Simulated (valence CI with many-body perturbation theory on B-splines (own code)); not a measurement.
**Bh⁴²⁺: what the settings do**

Calculated by relativistic CI+MBPT: five valence electrons over a frozen Dirac-Fock core [Kr] 4d10 4f14, radial functions for each j: 6 s, 6 p, 5 d, 3 f, 1 g, with the one-electron correlation potential Σ1 (screened to all orders), the two-electron term Σ2, the three-electron term Σ3, Breit, model QED; selected single and double excitations, second order for the rest, scaled by the run's own slope (own B-spline code, finite nucleus).

No measured spectrum was set against this ion. As an estimate, large intervals hold to a few tenths of a per cent, small ones and those within an open d or f shell to about a per cent. The list stops below the first excitations out of the core. The start configuration was taken from a lighter ion of the sequence.

The reference run has the lowest level (5s^2 5p1/2^2 5p3/2) J=3/2 and an ionisation energy of 1645.42 eV. Its largest variational space holds 9995 state functions.

Levels are named by their leading jj configuration (3d3/2^4 stands for four electrons in 3d with j = 3/2), which in mixed levels can hold well under half, so a name can repeat and another be missing.

Changed runs:
A. box radius (bohr) 3.4727 → 1.73
B. lowest core n in screening and Σ2 2 → 3
C. box radius (bohr) 3.4727 → 4.93; highest l in the core sums 6 → 7
D. box radius (bohr) 3.4727 → 0.49 (bad on purpose)

Excitation energies of the reference run in cm⁻¹, and shifts in cm⁻¹:

```csv
Level,Reference,A,B,C
(5s^2 5p1/2^2 5d3/2) J=3/2,1234260,+16,-0.3,-46
(5s^2 5p1/2 5p3/2^2) J=3/2,1535450,+14,+6.4,-61
(5s^2 5p1/2^2 5d5/2) J=5/2,1552000,+21,+6.1,-81
(5s^2 5p1/2 5p3/2^2) J=5/2,1568950,+13,+7.1,-60
(5s^2 5p1/2 5p3/2^2) J=1/2,1614600,+13,+8.0,-59
(5s 5p1/2^2 5p3/2^2) J=5/2,2350810,+17,+8.7,+18
(5s 5p1/2^2 5p3/2^2) J=1/2,2449220,+16,+14,+19
(5s 5p1/2^2 5p3/2^2) J=3/2,2456520,+14,+20,+16
Ionisation energy (eV),1645.42,+0.0047,+0.0018,-0.035
```

Run D: It gave no result. The program said: "need at least one array to concatenate".

Cost: 5 timed runs behind this (1 unconverged or failed) lasted 35 to 84 s of wall time each (median 63 s), on one thread of Arm Neoverse V1. The hosts were shared, so the times are rough.
